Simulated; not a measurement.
## What each rung costs, and what it gives

Saddle point of C₃H₁₈N₂Si₃, singlet (C₃H₁₅NSi₃ (C[Si](C)(C)N([SiH3])[SiH3]) + NH₃ → C₂H₁₄N₂Si₃ (C[Si](C)(N)N([SiH3])[SiH3]) + CH₄; bonds formed: Si1–N9, C2–H8; bonds broken: Si1–C2, H8–N9), PBE0-D4/def2-TZVP structure:

```xyz
26
angstrom
Si -0.2324 -0.2331 0.2310
C -0.8066 -1.9548 1.8350
C -0.4529 0.9100 1.6979
C -1.6407 -0.9595 -0.7642
N 0.5119 0.9223 -0.9652
Si -0.1532 1.3116 -2.5052
Si 1.8862 1.8541 -0.5003
H 0.5306 -1.9380 0.9711
N 1.2503 -1.3872 0.2782
H -1.8443 -1.6117 1.8697
H -0.8731 -3.0393 1.6536
H -0.4026 -1.8261 2.8474
H -1.3765 0.6749 2.2273
H 0.3609 0.7767 2.4159
H -0.4707 1.9590 1.3924
H -2.5718 -0.8177 -0.2115
H -1.5047 -2.0382 -0.8692
H -1.7758 -0.5347 -1.7607
H -1.5590 1.7984 -2.4312
H -0.1347 0.1616 -3.4545
H 0.6755 2.4036 -3.0931
H 1.5728 3.2758 -0.1852
H 2.4768 1.2519 0.7334
H 2.9468 1.8443 -1.5455
H 1.5183 -1.7915 -0.6121
H 2.0686 -1.0127 0.7449
```

Barriers are electronic and count from the start structure reached by relaxing down the imaginary mode.

Basis: as named in each row; cores frozen in the correlated methods. B3LYP uses VWN-RPA correlation. Extrapolation: Hartree–Fock as exp(−7.88 √X), correlation as X^−2.97.

Times are rough, for one single point on 4 threads of a shared host (AMD EPYC 7R13), with one NVIDIA H100 (or a share of it) where marked.

The estimate by CCSD(T) at an estimated basis limit (MP2 extrapolated from triple and quadruple zeta, plus CCSD(T) − MP2 in triple zeta) is 56.22 kcal/mol.

| method | basis | time (s) | barrier (kcal/mol) | method less estimate |
| --- | --- | --- | --- | --- |
| HF | STO-3G | under 1 | 94.95 | 38.73 |
| PBE-D4 | STO-3G | 1 | 51.47 | -4.75 |
| SPW92 | def2-SVP | 2 | 38.25 | -17.97 |
| B3LYP-D4 | 6-31G | 3 | 53.95 | -2.27 |
| PBE-D4 | def2-SVP | 3 | 47.27 | -8.95 |
| BHLYP-D4 | def2-TZVPP | 3 (H100) | 60.47 | 4.25 |
| PBE0-D4 | def2-TZVPP | 4 (H100) | 52.26 | -3.96 |
| CCSD(T) | def2-SVP | 4 (H100) | 60.24 | 4.01 |
| CAM-B3LYP-D4 | def2-TZVPP | 4 (H100) | 57.17 | 0.94 |
| PBE0-D4 | def2-SVP | 4 | 51.55 | -4.68 |
| wB97X-V | def2-TZVPP | 5 (H100) | 56.85 | 0.62 |
| r2SCAN-D4 | def2-TZVPP | 5 (H100) | 52.00 | -4.23 |
| BLYP-D4 | def2-TZVPP | 5 (H100) | 53.01 | -3.22 |
| B2PLYP | def2-TZVPP | 5 (H100) | 57.27 | 1.04 |
| SPW92 | def2-TZVPP | 6 (H100) | 40.16 | -16.07 |
| PBE-D4 | def2-TZVPP | 6 (H100) | 48.70 | -7.53 |
| wB97M-V | def2-TZVPP | 7 (H100) | 54.78 | -1.44 |
| B97M-V | def2-TZVPP | 8 (H100) | 55.71 | -0.51 |
| RPA on PBE | def2-TZVPP | 8 (H100) | 56.33 | 0.10 |
| B3LYP-D4 | def2-TZVPP | 8 (H100) | 55.95 | -0.28 |
| r2SCAN0-D4 | def2-TZVPP | 8 (H100) | 54.20 | -2.02 |
| PBE-QIDH | def2-TZVPP | 8 (H100) | 54.49 | -1.73 |
| MP2 | def2-QZVPP | 12 (H100) | 54.61 | -1.62 |
| wB97M-V | def2-SVP | 14 | 53.41 | -2.82 |
| CCSD(T) | def2-TZVPP | 54 (H100) | 56.22 | -0.01 |

All methods are single points on the PBE0-D4 structures.

The T1 diagnostic stays at or below 0.011.
